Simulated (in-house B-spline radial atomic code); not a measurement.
A calculation on the neptunium ion Np⁴⁺: its settings, and results tabulated from the run. Method: Dirac-Hartree-Fock, average of configuration, Fermi nucleus of rms radius 5.74355 fm. Calculated with an all-electron radial atomic-structure program (B-spline basis).

Command:
```bash
python run_scf.py task.json out
```
Settings (nuclear radius in fm, mass in u):
```
Z                93
configuration    [Rn] 5f3
hamiltonian      dirac
method           hf
spin_polarised   False
nucleus          fermi
rms_radius       5.74355
atomic_mass      237.04817
speed_of_light   137.035999084
```

Output (hartree, bohr):
```
 radial grid: 73 intervals, B-splines of order 8, outer radius 40.8511 bohr

 iter        energy (Eh)    residual
    1      -28834.444559    1.83e+00
    2      -28842.752962    2.44e-01
    3      -28844.268694    8.38e-02
    4      -28844.415804    2.92e-02
    5      -28844.432587    9.70e-03
    6      -28844.434886    2.08e-03
    7      -28844.435003    5.19e-04
    8      -28844.435008    7.19e-05
    9      -28844.435008    3.13e-06
   10      -28844.435008    4.09e-07

 total energy                    -28844.43501
 kinetic                           35458.2961
 electron-nucleus                 -74443.1661
 electron-electron                 10140.4350

 first-order corrections (not in the total)
   Gaunt                            43.7248
   retardation                      -4.6053
   frequency dependence             -1.0592
   self-energy                      35.5101
   Uehling                          -9.0051
   Wichmann-Kroll                    0.4853
   recoil                            0.0378

 orbital      occ     eigenvalue          <r>       <r^2>       <1/r>     <1/r^2>       r_max    small
 1s1/2      2.000     -4394.5088    0.0134399 0.000254097     124.821     42942.9    0.007974  1.31e-01
 2s1/2      2.000      -832.3558    0.0555927  0.00373414     31.6428      6885.8     0.04775  3.09e-02
 2p1/2      2.000      -801.9872    0.0450075  0.00257279     31.5646     2205.93     0.03403  3.10e-02
 2p3/2      4.000      -653.3933    0.0553342  0.00373347     23.0634     730.934     0.04305  2.61e-02
 3s1/2      2.000      -215.1359     0.144676   0.0241212     11.5128     1630.22      0.1347  1.06e-02
 3p1/2      2.000      -201.3510     0.135965   0.0216883     11.4093     541.764      0.1248  1.06e-02
 3p3/2      4.000      -166.6677     0.154457   0.0277623     9.16984     182.861      0.1426  9.15e-03
 3d3/2      4.000      -144.9978     0.133317   0.0208661     9.05258     103.343      0.1097  9.01e-03
 3d5/2      6.000      -138.0556      0.13877    0.022481     8.60441     91.1832      0.1145  8.65e-03
 4s1/2      2.000       -57.9851     0.314279    0.111588     4.92316     442.698      0.2999  3.85e-03
 4p1/2      2.000       -51.7093     0.312633    0.111311     4.81216      145.91       0.296  3.75e-03
 4p3/2      4.000       -42.5028      0.34793    0.137541     4.06786     50.5356      0.3298  3.24e-03
 4d3/2      4.000       -32.4835     0.344545    0.136777     3.88201     27.4214      0.3178  3.02e-03
 4d5/2      6.000       -30.7840     0.355265    0.145181     3.72552     24.2439      0.3277  2.89e-03
 5s1/2      2.000       -14.6367     0.657084    0.482117     2.16627      110.92      0.6236  1.21e-03
 5p1/2      2.000       -12.0873     0.682841    0.523037     2.05745     35.0217      0.6411  1.12e-03
 5p3/2      4.000        -9.8868     0.757331    0.642986     1.78855     12.3723      0.7095  9.51e-04
 4f5/2      6.000       -17.5758     0.344157    0.138415     3.44999     14.4182      0.2789  2.52e-03
 4f7/2      8.000       -17.1347     0.349431    0.142533     3.39137     13.8811      0.2833  2.47e-03
 5d3/2      4.000        -6.0151     0.845517    0.810938     1.56846     5.90391       0.765  7.60e-04
 5d5/2      6.000        -5.6781     0.872529    0.863223     1.50954     5.20973      0.7883  7.18e-04
 6s1/2      2.000        -3.5736      1.43376     2.28989    0.926325     23.1232       1.324  3.03e-04
 6p1/2      2.000        -2.7186      1.56386     2.73256    0.842262     6.76006       1.427  2.58e-04
 6p3/2      4.000        -2.2953      1.75298     3.42808    0.734032      2.3574       1.597  2.06e-04
 5f5/2      1.286        -1.7849      1.24738     1.84256     1.04215     1.87199      0.9914  3.66e-04
 5f7/2      1.714        -1.7490      1.27131     1.91473     1.02132     1.78672       1.008  3.54e-04
```


For the Dirac Hamiltonian the kinetic term is c α·p + (β - 1)c².

Cost: a run of the calculation behind this took 1.6 s of wall time on one thread (processor not recorded).
